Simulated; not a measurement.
Two isomers of CH5FOSi2: A = `FC1O[SiH2][SiH2]1`, B = `F[SiH]1C[SiH2]O1`.

Calculated with an electronic-structure code (gas phase, PBE0-D4/def2-TZVP geometries, no zero-point term in ΔE). CCSD(T)/CBS is the MP2 limit (def2-TZVPP, def2-QZVPP) plus CCSD(T) − MP2 in def2-TZVPP, frozen cores. DFT in def2-TZVPP. B3LYP here is the variant with VWN-RPA as its local correlation; programs differ in this.

Which is lower in electronic energy at CCSD(T)/CBS, and by how much? (Best estimate.)

The calculation gave: B, by 107.2 kcal/mol.

Give E(B) − E(A) in kcal/mol with MP2/def2-TZVPP, CCSD/def2-TZVPP, PBE0-D4, B3LYP-D4, CCSD(T)/def2-TZVPP, B2PLYP, r2SCAN-D4. (Best estimate.)

The calculation gave: MP2/def2-TZVPP -111.2, CCSD/def2-TZVPP -106.5, PBE0-D4 -100.0, B3LYP-D4 -101.7, CCSD(T)/def2-TZVPP -105.3, B2PLYP -105.4, r2SCAN-D4 -103.8. None reverses the order clearly.

Largest T1 diagnostic: 0.014.

From PBE to PBE0 (25 % exact exchange), in def2-TZVPP and without D4, E(B) − E(A) moves by −4.9 kcal/mol.

Wall-clock times of runs on species here (10 atoms): PBE0-D4/def2-TZVPP single point (2 runs), 2.1 to 2.7 s each; CCSD(T)/def2-TZVPP single point (2 runs), 92 s to 2.1 min each. They ran on 4 threads of Arm Neoverse V2. The hosts were shared, so the times are rough. The program was a development build.
